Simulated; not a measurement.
Relaxation of BH10NSi3 (15 atoms, charge 0, multiplicity 1), to a largest force component of 0.015 eV/Å in at most 40 steps.

Theory: RKS PBE-D4/6-31G.

```xyz
15
Properties=species:S:1:pos:R:3
N -0.152 1.682 1.728
Si 0.179 -0.022 1.781
Si 1.411 -0.583 0.009
B 0.501 -0.642 -1.639
Si -1.487 -0.349 -1.690
H -0.673 1.917 0.800
H 0.738 2.237 1.690
H -1.023 -0.785 1.763
H 0.931 -0.286 3.060
H 2.532 0.398 -0.092
H 2.017 -1.912 0.286
H 1.000 -0.935 -2.619
H -2.021 -0.563 -3.088
H -2.179 -1.276 -0.825
H -1.795 1.047 -1.268
```

Problem. Where does it end, and by what steps?

Solution. It did not converge within its limit. Limits of this set-up: no polarisation functions. After 39 steps the energy has fallen by 1.181 eV; H12 moved furthest, 1.77 Å.

| step | energy less start (eV) | largest force component (eV/Å) | accepted |
| --- | --- | --- | --- |
| 0 | 0.0000 | 2.788 | yes |
| 2 | -0.9400 | 0.599 | yes |
| 4 | -1.0108 | 0.366 | yes |
| 6 | -1.0298 | 0.267 | yes |
| 8 | -1.0353 | 0.047 | yes |
| 10 | -1.0400 | 0.134 | yes |
| 12 | -1.0498 | 0.237 | yes |
| 14 | -1.0724 | 0.153 | yes |
| 16 | -1.0896 | 0.215 | yes |
| 18 | -1.1120 | 0.166 | yes |
| 20 | -1.1188 | 0.423 | yes |
| 22 | -1.1227 | 0.330 | no |
| 24 | -1.1388 | 0.046 | yes |
| 26 | -1.1483 | 0.149 | yes |
| 28 | -1.1543 | 0.218 | yes |
| 30 | -1.1587 | 0.093 | yes |
| 32 | -1.1628 | 0.076 | yes |
| 34 | -1.1683 | 0.130 | yes |
| 36 | -1.1759 | 0.176 | yes |
| 38 | -1.1800 | 0.109 | yes |
| 39 | -1.1814 | 0.106 | yes |

```xyz
15
Properties=species:S:1:pos:R:3
N 0.441 2.077 1.846
Si 0.304 0.305 1.814
Si 1.331 -0.814 -0.082
B 0.261 -0.209 -1.645
Si -1.568 -0.972 -2.059
H -0.072 2.687 1.212
H 1.122 2.544 2.436
H -1.155 -0.121 1.867
H 1.025 -0.182 3.060
H 2.808 -0.465 -0.060
H 1.166 -2.282 0.276
H 0.624 0.759 -2.270
H -1.836 -1.077 -3.551
H -1.861 -2.322 -1.435
H -2.611 -0.001 -1.512
```

Run time: 110 s on 1 thread of Intel(R) Xeon(R) 6975P-C (Granite Rapids), on a shared host, peak memory 0.18 GiB.
